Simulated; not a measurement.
Values are calculated unless marked as measured or tabulated.
I V, 49 electrons, occupied as [Kr] 4d10 5s1.75 5p1 5d0.25 (fractional occupations, a model configuration).

Code: a radial shooting solver on a logarithmic mesh with Libxc functionals. Model: Dirac Kohn-Sham, LDA (Slater exchange, Perdew-Wang correlation), spin-unpolarised, spherical densities, finite nucleus; open shells are shared between the two j in proportion to 2j + 1; Fermi nuclear charge, rms radius 4.75 fm.

Energy parts (Ry):
part                        energy
total                 -14218.03737
kinetic                15065.90161
electron-nucleus      -34399.31798
Hartree                 5463.91053
exchange-correlation    -348.53153

Orbitals (lengths in bohr, moments of r in powers of bohr; <r^-3> diverges for s and p1/2):
\begin{tabular}{lrrrrrr}
orbital & occ. & eigenvalue (Ry) & <r^-3> & <r^4> & <r> & small-component weight \\ \hline
1s1/2 & 2 & -2423.174 & - & 2.650e-06 & 0.02725 & 3.80e-02 \\
2s1/2 & 2 & -377.2540 & - & 0.0004505 & 0.1168 & 8.13e-03 \\
2p1/2 & 2 & -354.3721 & - & 0.0002873 & 0.09850 & 8.17e-03 \\
2p3/2 & 4 & -332.4442 & 5226 & 0.0003447 & 0.1042 & 7.76e-03 \\
3s1/2 & 2 & -78.84539 & - & 0.01945 & 0.3143 & 2.41e-03 \\
3p1/2 & 2 & -69.36248 & - & 0.01851 & 0.3043 & 2.35e-03 \\
3p3/2 & 4 & -65.23697 & 1005 & 0.02131 & 0.3159 & 2.24e-03 \\
3d3/2 & 4 & -48.45623 & 160.9 & 0.01734 & 0.2866 & 2.12e-03 \\
3d5/2 & 6 & -47.58763 & 148.8 & 0.01812 & 0.2903 & 2.09e-03 \\
4s1/2 & 2 & -16.62256 & - & 0.5622 & 0.7392 & 6.95e-04 \\
4p1/2 & 2 & -13.30540 & - & 0.6992 & 0.7712 & 6.33e-04 \\
4p3/2 & 4 & -12.49083 & 198.5 & 0.8073 & 0.7995 & 5.97e-04 \\
4d3/2 & 4 & -7.13739 & 24.38 & 1.543 & 0.9059 & 4.57e-04 \\
4d5/2 & 6 & -7.00853 & 22.34 & 1.618 & 0.9168 & 4.48e-04 \\
5s1/2 & 1.75 & -4.30565 & - & 17.83 & 1.777 & 1.50e-04 \\
5p1/2 & 0.333333 & -3.43907 & - & 27.79 & 1.976 & 1.23e-04 \\
5p3/2 & 0.666667 & -3.31607 & 30.21 & 31.29 & 2.038 & 1.17e-04 \\
5d3/2 & 0.1 & -2.10556 & 3.026 & 88.39 & 2.625 & 7.57e-05 \\
5d5/2 & 0.15 & -2.08956 & 2.807 & 91.00 & 2.645 & 7.50e-05 \\
6s1/2 & 0 & -1.83585 & - & 274.9 & 3.570 & 5.25e-05 \\
4f5/2 & 0 & -1.79738 & 1.106 & 40.72 & 1.876 & 1.25e-04 \\
4f7/2 & 0 & -1.79254 & 1.081 & 41.37 & 1.886 & 1.24e-04 \\
6p1/2 & 0 & -1.53969 & - & 428.0 & 3.977 & 4.49e-05 \\
6p3/2 & 0 & -1.50155 & 9.451 & 468.1 & 4.069 & 4.35e-05 \\
6d3/2 & 0 & -1.06735 & 1.072 & 1225 & 5.154 & 3.13e-05 \\
6d5/2 & 0 & -1.06166 & 0.9967 & 1251 & 5.183 & 3.10e-05 \\
\end{tabular}

The highest occupied level is 5d5/2 at -28.430 eV. The density falls to 0.001 e/bohr^3 at r = 3.51 bohr.

Cost: the run behind this needed 0.21 s on one thread (processor not recorded).
